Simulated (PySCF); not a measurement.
## Distorted geometries of Tl(CH3)2(OH)

Tl(CH3)2(OH) (singlet). PySCF 2.14.0, RKS TPSS, Tl def2-SVP with ECP60, C def2-SVP, H def2-SVP, O def2-SVP; non-relativistic Hamiltonian with scalar-relativistic core potentials where named; density fitting; no spin-orbit coupling. Relaxed geometry:

```xyz
11

Tl    0.0728    0.0723    0.0419
C     2.2211   -0.4555   -0.0077
H     2.4380   -0.8181   -1.0247
H     2.8505    0.4123    0.2384
H     2.3565   -1.2686    0.7212
C    -1.5251    1.6193    0.0557
H    -1.7700    1.8596   -0.9923
H    -2.4075    1.2052    0.5681
H    -1.1596    2.5192    0.5748
O    -0.7874   -1.8950    0.0973
H    -1.7611   -1.8328    0.1297
```

**Question.** Order these distorted geometries by energy above the relaxed one, lowest first.
A.
```xyz
11

Tl   -0.0107    0.0257   -0.0057
C     2.2302   -0.5039   -0.1591
H     2.4683   -0.7869   -0.9820
H     2.8327    0.4892    0.2025
H     2.3548   -1.2272    0.7229
C    -1.6747    1.7085   -0.0145
H    -1.5670    1.7470   -0.9490
H    -2.4060    1.1218    0.5190
H    -1.1551    2.5550    0.7319
O    -0.7873   -1.9662    0.2061
H    -1.7570   -1.7450    0.1304
```
B.
```xyz
11

Tl   -0.0472    0.0502    0.2204
C     2.2076   -0.3954   -0.1560
H     2.5151   -0.6702   -1.0280
H     2.8728    0.2129    0.2258
H     2.2332   -1.1642    0.7148
C    -1.5075    1.5804    0.0706
H    -1.8880    1.9322   -1.0239
H    -2.2175    1.1711    0.4418
H    -1.2849    2.4227    0.4162
O    -0.5713   -1.6967    0.3031
H    -1.7841   -2.0250    0.2176
```
C.
```xyz
11

Tl    0.3001    0.2130   -0.0266
C     2.1771   -0.6368   -0.1050
H     2.2777   -0.6623   -0.8071
H     2.9330    0.2973    0.0480
H     2.2541   -1.2051    0.5984
C    -1.3302    1.6329    0.0210
H    -1.6839    1.8357   -1.0516
H    -2.5763    1.3758    0.6268
H    -1.0806    2.4917    0.4281
O    -0.7305   -1.9527    0.4075
H    -2.0124   -1.9713    0.2629
```

**Answer.** A (2.62 eV), B (5.51 eV), C (10.59 eV).

**Question.** Which forces (eV/Å) act in the one that lies 5.51 eV up?

**Answer.** 
```
Tl    4.37   7.82  -1.72
C    -5.66  -2.20   6.70
H     1.45  -2.56  -6.16
H     3.51   4.63   2.00
H     0.08   0.04  -1.85
C     5.23  -0.23 -10.62
H     1.13  -1.36   1.72
H    -9.87  -5.07   5.35
H     2.31   7.60   3.98
O    -7.75 -10.14   0.11
H     5.20   1.48   0.49
```
Forces carry noise of the integration grid, about 0.01 to 0.03 eV/Å.

No frequency check is given that shows the relaxed geometry to be a minimum.

Time and hardware: 4 timed runs behind this (inputs of 11 atoms) needed 8.3 s to 2.4 min of wall time each, on 2 threads of Intel Xeon Platinum 8375C (Ice Lake). The hosts were shared with other jobs, which can slow a run.
